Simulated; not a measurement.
Calculated with an electronic-structure code (gas phase, PBE0-D4/def2-TZVP geometries, no zero-point term in ΔE). CCSD(T)/CBS is the MP2 limit (def2-TZVPP, def2-QZVPP) plus CCSD(T) − MP2 in def2-TZVPP, frozen cores. This one scheme is used for every species. Functionals use def2-TZVPP. B3LYP here is the variant with VWN-RPA as its local correlation; programs differ in this. One conformer a species, not always the lowest.

Consider the ligand exchange at the Al–C bond: `C[CH](F)[AlH2]` + `N[SiH2][SiH3]` → `[AlH2][NH][SiH2][SiH3]` + `CCF`.

| level | ΔE (kJ/mol) |
| --- | --- |
| B3LYP-D4 | -144.0 |
| PBE | -134.7 |
| r2SCAN | -145.2 |
| PBE0 | -139.3 |
| B3LYP | -142.1 |
| MP2/def2-TZVPP | -153.2 |
| CCSD(T)/def2-TZVPP | -149.7 |
| CCSD/CBS(def2) | -146.4 |

**Question.** What does CCSD(T)/CBS give? (Best estimate.)

**Answer.** The calculation gave: -146.3 kJ/mol. The listed levels differ from it by 2.3, 11.6, 1.1, 7.0, 4.2, -6.9, -3.4, -0.1 kJ/mol.

Largest T1 diagnostic among the species: 0.013.

From PBE to PBE0 (25 % exact exchange), in def2-TZVPP and without D4, ΔE moves by −4.6 kJ/mol.

CCSD(T)/CBS has its own doubt, a few kJ/mol and more with outer-core shells, so smaller differences from it don't rank the levels.

Wall times of runs on species here (8 to 12 atoms): PBE0-D4/def2-TZVPP single point (4 runs), 1.6 to 7.5 s each on 2 to 4 threads; PBE0-D4/def2-TZVP vibrational analysis (2 runs), 30 s to 2.4 min each on 2 threads. The processor was Arm Neoverse V1 (where recorded). Some hosts were shared, and the program was a development build.
